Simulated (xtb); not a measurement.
xtb input (GFN1-xTB):

```bash
xtb mol.xyz --gfn 1 --sp --chrg 0 --uhf 1
```
mol.xyz:
```
4

C     -1.30140524    -1.18480293     0.04320733
I      0.21068024     0.19180387    -0.00699469
H     -1.68009966    -1.49242257     1.00329335
H     -1.67752164    -1.56436514    -0.89181858
```

Output:

```
-----------------------------------------------------------
     |                   =====================                   |
     |                           x T B                           |
     |                   =====================                   |
     |                         S. Grimme                         |
     |          Mulliken Center for Theoretical Chemistry        |
     |                    University of Bonn                     |
      -----------------------------------------------------------

   xtb is free software: you can redistribute it and/or modify it under
   the terms of the GNU Lesser General Public License as published by
   the Free Software Foundation, either version 3 of the License, or
   (at your option) any later version.

   xtb is distributed in the hope that it will be useful,
   but WITHOUT ANY WARRANTY; without even the implied warranty of
   MERCHANTABILITY or FITNESS FOR A PARTICULAR PURPOSE.  See the
   GNU Lesser General Public License for more details.

   Cite this work as:
   * C. Bannwarth, E. Caldeweyher, S. Ehlert, A. Hansen, P. Pracht,
     J. Seibert, S. Spicher, S. Grimme, WIREs Comput. Mol. Sci., 2020, 11,
     e01493. DOI: 10.1002/wcms.1493

   for GFN2-xTB:
   * C. Bannwarth, S. Ehlert and S. Grimme., J. Chem. Theory Comput., 2019,
     15, 1652-1671. DOI: 10.1021/acs.jctc.8b01176
   for GFN1-xTB:
   * S. Grimme, C. Bannwarth, P. Shushkov, J. Chem. Theory Comput., 2017,
     13, 1989-2009. DOI: 10.1021/acs.jctc.7b00118
   for GFN0-xTB:
   * P. Pracht, E. Caldeweyher, S. Ehlert, S. Grimme, ChemRxiv, 2019, preprint.
     DOI: 10.26434/chemrxiv.8326202.v1
   for GFN-FF:
   * S. Spicher and S. Grimme, Angew. Chem. Int. Ed., 2020, 59, 15665-15673.
     DOI: 10.1002/anie.202004239

   for ALPB and GBSA implicit solvation:
   * S. Ehlert, M. Stahn, S. Spicher, S. Grimme, J. Chem. Theory Comput.,
     2021, 17, 4250-4261. DOI: 10.1021/acs.jctc.1c00471

   for ddCOSMO and CPCM-X implicit solvation:
   * M. Stahn, S. Ehlert, S. Grimme, J. Phys. Chem. A,
     2023, XX, XXXX-XXXX. DOI: 10.1021/acs.jpca.3c04382

   for DFT-D4:
   * E. Caldeweyher, C. Bannwarth and S. Grimme, J. Chem. Phys., 2017,
     147, 034112. DOI: 10.1063/1.4993215
   * E. Caldeweyher, S. Ehlert, A. Hansen, H. Neugebauer, S. Spicher,
     C. Bannwarth and S. Grimme, J. Chem. Phys., 2019, 150, 154122.
     DOI: 10.1063/1.5090222
   * E. Caldeweyher, J.-M. Mewes, S. Ehlert and S. Grimme, Phys. Chem. Chem. Phys.
     2020, 22, 8499-8512. DOI: 10.1039/D0CP00502A

   for sTDA-xTB:
   * S. Grimme and C. Bannwarth, J. Chem. Phys., 2016, 145, 054103.
     DOI: 10.1063/1.4959605

   in the mass-spec context:
   * V. Asgeirsson, C. Bauer and S. Grimme, Chem. Sci., 2017, 8, 4879.
     DOI: 10.1039/c7sc00601b
   * J. Koopman and S. Grimme, ACS Omega 2019, 4, 12, 15120-15133.
     DOI: 10.1021/acsomega.9b02011

   for metadynamics refer to:
   * S. Grimme, J. Chem. Theory Comput., 2019, 155, 2847-2862
     DOI: 10.1021/acs.jctc.9b00143

   for SPH calculations refer to:
   * S. Spicher and S. Grimme, J. Chem. Theory Comput., 2021, 17, 1701-1714
     DOI: 10.1021/acs.jctc.0c01306

   for ONIOM refer to:
   * C. Plett, A. Katbashev, S. Ehlert, S. Grimme, M. Bursch,
     Phys. Chem. Chem. Phys., 2023, 25, 17860-17868. DOI: 10.1039/D3CP02178E

   for DIPRO refer to:
   * J. Kohn, N. Gildemeister, S. Grimme, D. Fazzi, A. Hansen,
     J. Chem. Phys., 2023, just accepted.

   for PTB refer to:
   * S. Grimme, M. Mueller, A. Hansen, J. Chem. Phys., 2023, 158, 124111.
     DOI: 10.1063/5.0137838

   with help from (in alphabetical order)
   P. Atkinson, C. Bannwarth, F. Bohle, G. Brandenburg, E. Caldeweyher
   M. Checinski, S. Dohm, S. Ehlert, S. Ehrlich, I. Gerasimov, C. Hölzer
   A. Katbashev, J. Kohn, J. Koopman, C. Lavigne, S. Lehtola, F. März, M. Müller,
   F. Musil, H. Neugebauer, J. Pisarek, C. Plett, P. Pracht, F. Pultar,
   J. Seibert, P. Shushkov, S. Spicher, M. Stahn, M. Steiner, T. Strunk,
   J. Stückrath, T. Rose, and J. Unsleber

   ID    Z sym.   atoms
    1    6 C      1
    2   53 I      2
    3    1 H      3, 4

           -------------------------------------------------
          |                Calculation Setup                |
           -------------------------------------------------

           -------------------------------------------------
          |                 G F N 1 - x T B                 |
           -------------------------------------------------

        Reference                      10.1021/acs.jctc.7b00118
      * Hamiltonian:
        H0-scaling (s, p, d)           1.850000    2.250000    2.000000
        zeta-weighting                 0.000000
      * Dispersion:
        s8                             2.400000
        a1                             0.630000
        a2                             5.000000
        s9                             0.000000
      * Repulsion:
        kExp                           1.500000
        rExp                           1.000000
      * Coulomb:
        alpha                          2.000000
        third order                    atomic
        anisotropic                    false
      * Halogen bond correction:
        rad-scale                      1.300000
        damping                        0.440000

          ...................................................
          :                      SETUP                      :
          :.................................................:
          :  # basis functions                  18          :
          :  # atomic orbitals                  17          :
          :  # shells                            9          :
          :  # electrons                        13          :
          :  # halogen bonds                     0          :
          :  max. iterations                   250          :
          :  Hamiltonian                  GFN1-xTB          :
          :  restarted?                      false          :
          :  GBSA solvation                  false          :
          :  PC potential                    false          :
          :  electronic temp.          300.0000000     K    :
          :  accuracy                    1.0000000          :
          :  -> integral cutoff          0.2500000E+02      :
          :  -> integral neglect         0.1000000E-07      :
          :  -> SCF convergence          0.1000000E-05 Eh   :
          :  -> wf. convergence          0.2000000E-04 e    :
          :  Broyden damping             0.4000000          :
          :  net charge                          0          :
          :  unpaired electrons                  1          :
          ...................................................

 iter      E             dE          RMSdq      gap      omega  full diag
   1     -7.0377596 -0.703776E+01  0.880E+00    3.53       0.0  T
   2     -7.0699265 -0.321669E-01  0.397E+00    2.60       1.0  T
   3     -7.0850689 -0.151424E-01  0.336E+00    3.43       1.0  T
   4     -7.0984281 -0.133591E-01  0.337E-01    3.20       1.0  T
   5     -7.0985714 -0.143333E-03  0.402E-02    3.16       1.2  T
   6     -7.0985754 -0.401592E-05  0.128E-02    3.16       3.9  T
   7     -7.0985755 -0.123689E-06  0.942E-04    3.17      53.1  T
   8     -7.0985755 -0.245979E-08  0.280E-05    3.17    1783.1  T
   9     -7.0985755 -0.270806E-11  0.123E-06    3.17   40789.8  T

   *** convergence criteria satisfied after 9 iterations ***

         #    Occupation            Energy/Eh            Energy/eV
      -------------------------------------------------------------
         1        2.0000           -0.8905067             -24.2319
         2        2.0000           -0.6068660             -16.5137
         3        2.0000           -0.5312016             -14.4547
         4        2.0000           -0.4988491             -13.5744
         5        2.0000           -0.4502964             -12.2532
         6        2.0000           -0.4220450             -11.4844
         7        1.0000           -0.3433430              -9.3428 (HOMO)
         8                         -0.2270256              -6.1777 (LUMO)
         9                         -0.0960023              -2.6124
        10                         -0.0838439              -2.2815
        11                         -0.0806625              -2.1949
        12                         -0.0795140              -2.1637
       ...                                ...                  ...
        17                          0.4115566              11.1990
      -------------------------------------------------------------
                  HL-Gap            0.1163174 Eh            3.1652 eV
             Fermi-level           -0.3339392 Eh           -9.0869 eV

 SCC (total)                   0 d,  0 h,  0 min,  0.005 sec
 SCC setup                      ...        0 min,  0.000 sec (  2.536%)
 Dispersion                     ...        0 min,  0.000 sec (  1.492%)
 classical contributions        ...        0 min,  0.000 sec (  0.851%)
 integral evaluation            ...        0 min,  0.001 sec ( 23.940%)
 iterations                     ...        0 min,  0.002 sec ( 36.224%)
 molecular gradient             ...        0 min,  0.002 sec ( 29.791%)
 printout                       ...        0 min,  0.000 sec (  4.766%)

         :::::::::::::::::::::::::::::::::::::::::::::::::::::
         ::                     SUMMARY                     ::
         :::::::::::::::::::::::::::::::::::::::::::::::::::::
         :: total energy              -7.048817206066 Eh    ::
         :: gradient norm              0.010795223150 Eh/a0 ::
         :: HOMO-LUMO gap              3.165156884324 eV    ::
         ::.................................................::
         :: SCC energy                -7.098575528458 Eh    ::
         :: -> electrostatic           0.000203105963 Eh    ::
         :: repulsion energy           0.050562455783 Eh    ::
         :: dispersion energy         -0.000804133391 Eh    ::
         :: halogen bond corr.         0.000000000000 Eh    ::
         :: add. restraining           0.000000000000 Eh    ::
         :: total charge              -0.000000000000 e     ::
         :::::::::::::::::::::::::::::::::::::::::::::::::::::

           -------------------------------------------------
          |                Property Printout                |
           -------------------------------------------------

    * Orbital Energies and Occupations

         #    Occupation            Energy/Eh            Energy/eV
      -------------------------------------------------------------
         1        2.0000           -0.8905067             -24.2319
         2        2.0000           -0.6068660             -16.5137
         3        2.0000           -0.5312016             -14.4547
         4        2.0000           -0.4988491             -13.5744
         5        2.0000           -0.4502964             -12.2532
         6        2.0000           -0.4220450             -11.4844
         7        1.0000           -0.3433430              -9.3428 (HOMO)
         8                         -0.2270256              -6.1777 (LUMO)
         9                         -0.0960023              -2.6124
        10                         -0.0838439              -2.2815
        11                         -0.0806625              -2.1949
        12                         -0.0795140              -2.1637
        13                         -0.0311584              -0.8479
        14                         -0.0297660              -0.8100
        15                          0.3010824               8.1929
        16                          0.3230831               8.7915
        17                          0.4115566              11.1990
      -------------------------------------------------------------
                  HL-Gap            0.1163174 Eh            3.1652 eV
Note: The following floating-point exceptions are signalling: IEEE_DENORMAL
normal termination of xtb
             Fermi-level           -0.3339392 Eh           -9.0869 eV

  Mulliken/CM5 charges         n(s)   n(p)   n(d)
     1C    -0.09220 -0.21740   1.054  3.039  0.000
     2I     0.02731  0.04968   1.988  4.925  0.059
     3H     0.03244  0.08386   0.968  0.000  0.000
     4H     0.03244  0.08386   0.968  0.000  0.000

Wiberg/Mayer (AO) data.
largest (>0.10) Wiberg bond orders for each atom

 ---------------------------------------------------------------------------
     #   Z sym  total        # sym  WBO       # sym  WBO       # sym  WBO
 ---------------------------------------------------------------------------
     1   6 C    3.402 --     2 I    1.408     4 H    0.997     3 H    0.997
     2  53 I    1.425 --     1 C    1.408
     3   1 H    1.010 --     1 C    0.997
     4   1 H    1.010 --     1 C    0.997
 ---------------------------------------------------------------------------

Topologies differ in total number of bonds
Writing topology from bond orders to xtbtopo.mol

 dipole moment from electron density (au)
     X       Y       Z
   0.0995   0.0906  -0.0033  total (Debye):    0.342

           -------------------------------------------------
          | TOTAL ENERGY               -7.048817206066 Eh   |
          | GRADIENT NORM               0.010795223150 Eh/α |
          | HOMO-LUMO GAP               3.165156884324 eV   |
           -------------------------------------------------

------------------------------------------------------------------------
------------------------------------------------------------------------
 total:
 SCF:
```
